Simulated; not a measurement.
Species: Pu. Configuration: [Rn] 5f8 (not the ground configuration).

Calculated with a radial shooting solver on a logarithmic mesh with Libxc functionals: scalar-relativistic Kohn-Sham, SCAN, spin-polarised, spherical densities, finite nucleus; open shells are filled with parallel spins first (spin-orbit coupling, left out, can overturn this in heavy ions); meta-GGA in the generalised Kohn-Sham scheme; Fermi nuclear charge, rms radius 5.8948 fm.

Energy parts (eV):
total: -804192.75
kinetic: 953102.98
electron-nucleus: -2042588.52
Hartree: 298697.46
exchange-correlation: -13404.66

Orbitals (lengths in bohr, moments of r in powers of bohr; <r^-3> diverges for s and p1/2; r(max) is where P^2 peaks):
| orbital | occ. | eigenvalue (eV) | r(max) | <r^4> | <r^2> | <r^-3> |
|---|---|---|---|---|---|---|
| 1s down | 1 | -122304.2 | 0.007815 | 1.748e-07 | 0.0002464 | - |
| 1s up | 1 | -122304.2 | 0.007815 | 1.748e-07 | 0.0002464 | - |
| 2s up | 1 | -23093.58 | 0.04669 | 0.00002365 | 0.003666 | - |
| 2s down | 1 | -23093.54 | 0.04669 | 0.00002365 | 0.003666 | - |
| 2p up | 3 | -19047.42 | 0.04015 | 0.00002200 | 0.003316 | 52100 |
| 2p down | 3 | -19047.39 | 0.04015 | 0.00002200 | 0.003316 | 52110 |
| 3s up | 1 | -5885.990 | 0.1323 | 0.0008316 | 0.02347 | - |
| 3s down | 1 | -5885.439 | 0.1323 | 0.0008315 | 0.02346 | - |
| 3p up | 3 | -4764.101 | 0.1355 | 0.001009 | 0.02538 | 12750 |
| 3p down | 3 | -4763.475 | 0.1355 | 0.001009 | 0.02538 | 12760 |
| 3d up | 5 | -3817.232 | 0.1111 | 0.0007838 | 0.02121 | 1386 |
| 3d down | 5 | -3816.678 | 0.1111 | 0.0007836 | 0.02121 | 1387 |
| 4s up | 1 | -1525.194 | 0.2944 | 0.01659 | 0.1078 | - |
| 4s down | 1 | -1524.733 | 0.2945 | 0.01660 | 0.1078 | - |
| 4p up | 3 | -1157.661 | 0.3154 | 0.02324 | 0.1264 | 3393 |
| 4p down | 3 | -1157.237 | 0.3154 | 0.02324 | 0.1263 | 3391 |
| 4d up | 5 | -796.3148 | 0.3184 | 0.02914 | 0.1377 | 338.3 |
| 4d down | 5 | -795.7982 | 0.3184 | 0.02910 | 0.1377 | 338.2 |
| 4f up | 7 | -418.8179 | 0.2759 | 0.03255 | 0.1355 | 76.15 |
| 4f down | 7 | -418.0029 | 0.2760 | 0.03242 | 0.1354 | 76.16 |
| 5s up | 1 | -340.6217 | 0.6091 | 0.2940 | 0.4588 | - |
| 5s down | 1 | -338.8125 | 0.6088 | 0.2932 | 0.4577 | - |
| 5p up | 3 | -226.4629 | 0.6785 | 0.4847 | 0.5835 | 811.5 |
| 5p down | 3 | -224.0324 | 0.6765 | 0.4846 | 0.5823 | 817.5 |
| 5d up | 5 | -107.8840 | 0.7630 | 0.9912 | 0.8094 | 66.70 |
| 5d down | 5 | -104.5899 | 0.7596 | 1.002 | 0.8098 | 67.36 |
| 6s up | 1 | -50.2459 | 1.302 | 7.774 | 2.310 | - |
| 6s down | 1 | -48.2968 | 1.304 | 8.257 | 2.373 | - |
| 6p up | 3 | -24.6391 | 1.575 | 20.95 | 3.707 | 114.5 |
| 6p down | 3 | -22.6025 | 1.583 | 21.89 | 3.773 | 113.7 |
| 5f up | 7 | -3.4998 | 1.008 | 28.43 | 3.008 | 5.955 |
| 5f down | 1 | -0.4208 | 16.13 | 161500 | 341.7 | 0.01334 |

The highest occupied level is 5f down at -0.421 eV. The spin density at the nucleus is -8.04 e/bohr^3 (1s 0.17, 2s -3.35, 3s -17.83, 4s 15.68, 5s -42.54, 6s 39.82). Summed over all electrons, <r^2> = 407.1 bohr^2, which gives a Langevin (diamagnetic) susceptibility term of -322 x 10^-6 cm^3/mol. Spin moment in Bohr magnetons: 6. The density falls to 0.001 e/bohr^3 at r = 4.04 bohr. The electron density at the nucleus is 8.022e+06 e/bohr^3 (large components only).

The calculation behind this took 1 s of wall time on one thread (processor not recorded).
